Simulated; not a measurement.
Reactions of CH3ClOSi, SMILES `CO[Si]Cl`.

Isolated molecules relaxed with PBE0-D4/def2-TZVP; ΔE leaves out vibrations. CCSD(T)/CBS is the MP2 limit (def2-TZVPP, def2-QZVPP) plus CCSD(T) − MP2 in def2-TZVPP, frozen cores. This one scheme is used for every species. Functionals use def2-TZVPP. Triplets are unrestricted, without spin–orbit coupling. For Br outer-core shells are correlated without core-valence functions, which leaves a few kJ/mol of doubt a bond. Scalar relativity is left out up to krypton. Each species was taken in one conformer, which may not be the lowest.

```
                                                   reaction  B2PLYP (kJ/mol)  MP2/CBS(def2) (kJ/mol)
`CO[Si]Cl` + `C[Si](N)(O)Cl` → `Cl[Si]Cl` + `CO[Si](C)(N)O`               26                      29
                       `CO[Si]Cl` + H₂S → `S[Si]Cl` + CH₃OH               52                      46
                      `CO[Si]Cl` + HBr → `Cl[Si]Br` + CH₃OH               28                      23
       `CO[Si]Cl` + `CC(C)(C)O` → `CC(C)(C)O[Si]Cl` + CH₃OH                8                       3
                      `CO[Si]Cl` + CH₃OH → `CO[Si]OC` + HCl               10                      12
                        `CO[Si]Cl` + H₂ → `[SiH]Cl` + CH₃OH              154                     164
                         `CO[Si]Cl` + H–F → `CO[Si]F` + HCl              -45                     -33
                    `CO[Si]Cl` + CH₃SH → `CS[Si]Cl` + CH₃OH               54                      45
                 `CO[Si]Cl` → `[CH2]` (triplet) + `O[Si]Cl`              379                     392
```

(1) Give the CCSD(T)/CBS values in the same order. (Best estimate.)

Largest T1 diagnostic: 0.014, for `CO[Si]F`.

Results:

(1) The calculation gave: 24, 47, 24, 4, 10, 152, -39, 47, 384 kJ/mol.

Wall times of runs on species here (2 to 16 atoms): PBE0-D4/def2-TZVPP single point (21 runs), 0.05 to 6 s each on 2 to 4 threads, plus one NVIDIA H100 GPU for 2 of the runs; MP2/def2-QZVPP single point (7 runs), 5.5 to 50 s each on 2 to 4 threads, plus one NVIDIA H100 GPU for 2 of the runs. They ran on various AMD EPYC, Arm Neoverse and Intel Xeon processors (where recorded). Some hosts and some GPUs were shared, and the program was a development build.
